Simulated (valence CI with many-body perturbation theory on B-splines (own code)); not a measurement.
**Forbidden lines of Mt38+**

Computed by relativistic CI+MBPT: three valence electrons over a frozen Dirac-Fock core [Xe] 4f14, a basis of 7 s, 7 p, 8 d, 6 f, 4 g, 1 h functions for each j, with the one-electron correlation potential Σ1 (screened to all orders), the two-electron term Σ2, the three-electron term Σ3, Breit, model QED; selected single and double excitations, second order for the rest, scaled by the run's own slope (own B-spline code, finite nucleus).

No measured spectrum was set against this ion. As an estimate, large intervals hold to a few tenths of a per cent, small ones and those within an open d or f shell to about a per cent. The list stops below the first excitations out of the core.

Lines 1 to 50 of 52 in falling wavelength, among levels below 1000300 cm⁻¹, chosen from the decays that carry over 1 % of a level's rate. Wavelengths and rates use the calculated energies. Electric multipoles are in the length gauge, E1 and E2 with the static RPA response of the core. Weak lines are less certain than strong ones. Lines between different terms over intervals too small for the method are left out, as are lines whose strength nearly cancels. The highest levels of a list are the least certain.

Levels are named by their leading jj configuration (3d3/2^4 stands for four electrons in 3d with j = 3/2), which in mixed levels can hold well under half, so a name can repeat and another be missing. Letters in brackets count levels of one name in rising energy.

```csv
λ vac (nm),Upper,Lower,Type,A (s⁻¹),Branch %
370.6,(5d3/2^2 5d5/2) J=9/2,(5d3/2^2 5d5/2) J=5/2 [a],E2,1.12e-04,100.0
366.5,(5d3/2^2 5d5/2) J=7/2,(5d3/2^2 5d5/2) J=5/2 [a],M1,2.08e+02,17.9
137.9,(5d3/2^2 5d5/2) J=5/2 [b],(5d3/2^2 5d5/2) J=3/2,M1,7.66e+02,2.7
116.9,(5d3/2^2 5d5/2) J=5/2 [b],(5d3/2^2 5d5/2) J=5/2 [a],M1,2.97e+02,1.0
46.73,(5d5/2^3) J=3/2,(5d3/2 5d5/2^2) J=3/2 [b],M1,2.24e+04,3.0
46.71,(5d3/2 5d5/2^2) J=3/2 [a],(5d3/2^2 5d5/2) J=5/2 [b],M1,1.92e+04,2.8
44.95,(5d3/2 5d5/2^2) J=5/2 [a],(5d3/2^2 5d5/2) J=5/2 [b],M1,9.57e+04,24.1
41.80,(5d5/2^3) J=5/2,(5d3/2 5d5/2^2) J=3/2 [b],M1,5.20e+04,6.2
40.34,(5d3/2 5d5/2^2) J=5/2 [b],(5d3/2^2 5d5/2) J=5/2 [b],M1,1.09e+05,47.5
40.34,(5d3/2 5d5/2^2) J=7/2 [b],(5d3/2^2 5d5/2) J=5/2 [b],M1,3.11e+04,17.1
40.11,(5d3/2 5d5/2^2) J=7/2 [a],(5d3/2^2 5d5/2) J=7/2,M1,1.18e+05,18.9
39.58,(5d5/2^3) J=9/2,(5d3/2 5d5/2^2) J=11/2,M1,2.61e+04,3.7
39.31,(5d3/2^2 5d5/2) J=5/2 [a],(5d3/2^3) J=3/2,M1,3.63e+05,100.0
38.01,(5d3/2 5d5/2^2) J=9/2,(5d3/2^2 5d5/2) J=7/2,M1,1.34e+05,36.4
37.97,(5d3/2 5d5/2^2) J=9/2,(5d3/2^2 5d5/2) J=9/2,M1,2.34e+05,63.3
37.92,(5d5/2^3) J=3/2,(5d3/2 5d5/2^2) J=5/2 [b],M1,2.77e+04,3.7
37.40,(5d3/2^2 5d5/2) J=3/2,(5d3/2^3) J=3/2,M1,2.82e+05,99.8
36.68,(5d3/2 5d5/2^2) J=3/2 [a],(5d3/2^2 5d5/2) J=1/2,M1,7.31e+04,10.6
36.18,(5d5/2^3) J=9/2,(5d3/2 5d5/2^2) J=9/2,M1,2.82e+05,39.4
36.15,(5d3/2 5d5/2^2) J=7/2 [a],(5d3/2^2 5d5/2) J=5/2 [a],M1,5.06e+05,80.8
35.70,(5d3/2 5d5/2^2) J=1/2,(5d3/2^2 5d5/2) J=1/2,M1,4.35e+05,92.9
35.62,(5d3/2 5d5/2^2) J=5/2 [a],(5d3/2^2 5d5/2) J=7/2,M1,1.30e+04,3.3
35.55,(5d3/2^2 5d5/2) J=1/2,(5d3/2^3) J=3/2,M1,1.05e+05,97.5
35.55,(5d3/2^2 5d5/2) J=1/2,(5d3/2^3) J=3/2,E2,2.58e+03,2.4
35.51,(5d3/2^2 5d5/2) J=7/2,(5d3/2^3) J=3/2,E2,9.54e+02,82.1
34.89,(5d3/2 5d5/2^2) J=3/2 [a],(5d3/2^2 5d5/2) J=3/2,M1,4.19e+05,60.6
34.83,(5d3/2 5d5/2^2) J=11/2,(5d3/2^2 5d5/2) J=9/2,M1,1.42e+05,99.3
34.60,(5d5/2^3) J=5/2,(5d3/2 5d5/2^2) J=7/2 [b],M1,7.74e+04,9.2
34.60,(5d5/2^3) J=5/2,(5d3/2 5d5/2^2) J=5/2 [b],M1,1.19e+05,14.2
34.58,(5d5/2^3) J=3/2,(5d3/2 5d5/2^2) J=5/2 [a],M1,2.32e+05,31.2
34.47,(5d5/2^3) J=3/2,(5d3/2 5d5/2^2) J=1/2,M1,1.81e+05,24.4
34.46,(5d5/2^3) J=9/2,(5d3/2 5d5/2^2) J=7/2 [a],M1,3.97e+05,55.6
34.01,(5d3/2 5d5/2^2) J=1/2,(5d3/2^2 5d5/2) J=3/2,M1,2.85e+04,6.1
33.90,(5d3/2 5d5/2^2) J=5/2 [a],(5d3/2^2 5d5/2) J=3/2,M1,2.46e+05,62.0
33.61,(5d5/2^3) J=3/2,(5d3/2 5d5/2^2) J=3/2 [a],M1,2.73e+05,36.8
33.60,(5d3/2 5d5/2^2) J=3/2 [b],(5d3/2^2 5d5/2) J=5/2 [b],M1,2.19e+05,68.0
33.38,(5d3/2 5d5/2^2) J=3/2 [a],(5d3/2^2 5d5/2) J=5/2 [a],M1,1.78e+05,25.7
32.66,(5d3/2 5d5/2^2) J=5/2 [b],(5d3/2^2 5d5/2) J=7/2,M1,1.07e+05,46.8
32.66,(5d3/2 5d5/2^2) J=7/2 [b],(5d3/2^2 5d5/2) J=7/2,M1,7.77e+04,42.7
32.63,(5d3/2 5d5/2^2) J=7/2 [b],(5d3/2^2 5d5/2) J=9/2,M1,5.93e+04,32.6
32.47,(5d3/2 5d5/2^2) J=5/2 [a],(5d3/2^2 5d5/2) J=5/2 [a],M1,3.96e+04,10.0
31.80,(5d5/2^3) J=5/2,(5d3/2 5d5/2^2) J=5/2 [a],M1,2.20e+05,26.2
30.98,(5d5/2^3) J=5/2,(5d3/2 5d5/2^2) J=3/2 [a],M1,2.39e+05,28.4
29.99,(5d3/2 5d5/2^2) J=5/2 [b],(5d3/2^2 5d5/2) J=5/2 [a],M1,9.92e+03,4.3
29.99,(5d3/2 5d5/2^2) J=7/2 [b],(5d3/2^2 5d5/2) J=5/2 [a],M1,9.97e+03,5.5
29.42,(5d3/2^2 5d5/2) J=5/2 [b],(5d3/2^3) J=3/2,M1,2.61e+04,91.0
29.42,(5d3/2^2 5d5/2) J=5/2 [b],(5d3/2^3) J=3/2,E2,1.30e+03,4.5
28.91,(5d5/2^3) J=5/2,(5d3/2 5d5/2^2) J=7/2 [a],M1,1.25e+05,14.9
28.10,(5d3/2 5d5/2^2) J=3/2 [b],(5d3/2^2 5d5/2) J=7/2,E2,3.64e+03,1.1
28.07,(5d3/2 5d5/2^2) J=3/2 [b],(5d3/2^2 5d5/2) J=1/2,M1,4.92e+03,1.5
```

Run time: the calculation behind this took 56 s on one thread of Intel Xeon at 2.3 GHz. The host was shared with other jobs, which can slow a run.
